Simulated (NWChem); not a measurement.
```json
[
 {"": "A", "SMILES": "[NH2][Sn][Br]", "formula": "SnNH2Br, singlet", "geometry optimised at": "PBE0/def2-SVP"},
 {"": "B", "SMILES": "FB(F)Cl", "formula": "BClF2", "geometry optimised at": "B3LYP/6-31G* (spherical d)"},
 {"": "C", "SMILES": "O=C(O)[Si@H](F)Cl", "formula": "CH2ClFO2Si", "geometry optimised at": "B3LYP/6-31G* (spherical d)"},
 {"": "D", "SMILES": "[Cl][Pb][I]", "formula": "PbICl, singlet", "geometry optimised at": "PBE-D3(BJ)/def2-SVP"}
]
```

Q: Rank by lowest singlet excitation energy, lowest first, as NWChem gives it at PBE/def2-SVP, full TDDFT; def2 core potentials past Kr. Flexible species stand in one conformer each, which need not be the lowest.

A: D (2.47 eV), A (3.65 eV), C (4.64 eV), B (7.15 eV)
